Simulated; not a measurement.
`C[N](C)[Zn][F]` + `O[SiH3]` → `C[N](C)[Zn][O][SiH3]` + H–F  (ligand exchange at a Zn–F bond)

Gas-phase electronic energies from the program, PBE0-D4/def2-TZVP geometries. CCSD(T)/CBS adds triple-zeta CCSD(T) − MP2 to the extrapolated MP2 energy (def2 sets, frozen cores). This one scheme is used for every species. Scalar relativity is left out up to krypton. Each species was taken in one conformer, which may not be the lowest.

`C[N](C)[Zn][F]`:

Cartesian coordinates in Å:
```
C -0.233 -0.557 -1.185
N 0.188 0.130 0.007
C -0.453 -0.371 1.194
Zn 1.208 1.604 -0.014
F 2.239 3.012 -0.029
H -1.317 -0.462 -1.360
H -0.010 -1.634 -1.124
H 0.276 -0.172 -2.072
H -1.549 -0.265 1.152
H -0.109 0.154 2.088
H -0.238 -1.440 1.341
```

`O[SiH3]`:

Cartesian coordinates in Å:
```
O 0.714 0.974 0.428
Si -0.066 -0.333 -0.203
H 0.213 1.566 0.989
H -0.591 -1.228 0.864
H 0.941 -1.054 -1.015
H -1.211 0.074 -1.063
```

`C[N](C)[Zn][O][SiH3]`:

Cartesian coordinates in Å:
```
C -1.568 -1.748 -0.430
N -0.261 -1.152 -0.506
C 0.789 -2.131 -0.592
Zn 0.043 0.597 -0.236
O 0.325 2.330 -0.091
Si 0.713 3.485 0.978
H -2.353 -0.990 -0.383
H -1.772 -2.374 -1.312
H -1.682 -2.395 0.455
H 0.810 -2.801 0.284
H 0.666 -2.770 -1.480
H 1.772 -1.661 -0.666
H 0.288 3.128 2.365
H 0.045 4.762 0.606
H 2.185 3.720 1.008
```

H–F:

```xyz
2

F    -0.073    0.396   -0.222
H     0.073   -0.396    0.222
```

```csv
species,CCSD/CBS(def2) energy (Eh)
`C[N](C)[Zn][F]`,-2012.56629
`O[SiH3]`,-366.67836
`C[N](C)[Zn][O][SiH3]`,-2278.85216
H–F,-100.38944
```

Q: Work out ΔE.

A: ΔE = (-2278.85216) + (-100.38944) − (-2012.56629) − (-366.67836) = 0.00305 Eh = +8.0 kJ/mol. CCSD(T)/CBS gives +6.1 kJ/mol.

Largest T1 diagnostic among the species: 0.015.

From r2SCAN to r2SCAN0 (25 % exact exchange), in def2-TZVPP and without D4, ΔE moves by −3.5 kJ/mol. The D4 term adds −6.6 kJ/mol with B3LYP and −3.9 kJ/mol with PBE0; it sums over pairs of atoms, weighted by their polarisabilities, and B3LYP, whose exchange is more repulsive, gets the larger term. Leaving LDA and LC-ωPBE aside and taking each functional with its dispersion term where it has one, the values, not all of them listed here, spread over 9.5 kJ/mol, from PBE-QIDH to BLYP-D4. LDA lies −8.2 kJ/mol from PBE without D4.

B3LYP here is the variant with VWN-RPA as its local correlation; programs differ in this.

Wall times of runs on species here (2 to 15 atoms): BLYP-D4/def2-TZVPP single point (4 runs), 0.15 to 3.2 s each on 2 to 4 threads, plus one NVIDIA H100 GPU for one of the runs; CCSD(T)/def2-TZVPP single point (2 runs), 0.25 to 5.5 s each on 2 threads; LC-wPBE/def2-TZVPP single point (2 runs), 3.9 to 4 s each on 2 to 4 threads, plus one NVIDIA H100 GPU for one of the runs; PBE0-D4/def2-TZVP vibrational analysis (4 runs), 1.2 s to 3.8 min each on 2 to 4 threads, plus one NVIDIA H100 GPU for one of the runs. They ran on AMD EPYC 7R13 or Arm Neoverse V1 (where recorded). Some hosts and some GPUs were shared, and the program was a development build.
